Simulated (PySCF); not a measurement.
Series: lone-pair M6O8 cages. All species are isolated molecules in the gas phase. Each species was relaxed from one start; no search for lower structures was made at this level. In the def2 sets, heavy atoms carry core potentials. Strings in code marks are SMILES.

Calculation: B3LYP-D3(BJ)/def2-SVP // PBE0-D3(BJ)/def2-SVP (PySCF). All candidates: neutral, multiplicity 1. B3LYP has the VWN-RPA correlation part, as in Gaussian. 

* **HOMO–LUMO gap**: 5.53 eV
* **LUMO**: -0.34 eV
* **HOMO**: -5.87 eV

**Question.** Identify which member has these values.
(A) Sn6O4(OH)4
(B) Pb6O4(OH)4
(C) Sn6O4(OCH3)4

**Answer.** B, Pb6O4(OH)4. The others give Sn6O4(OCH3)4: 5.53 eV, -0.55 eV, -6.08 eV; Sn6O4(OH)4: 5.44 eV, -0.57 eV, -6.01 eV
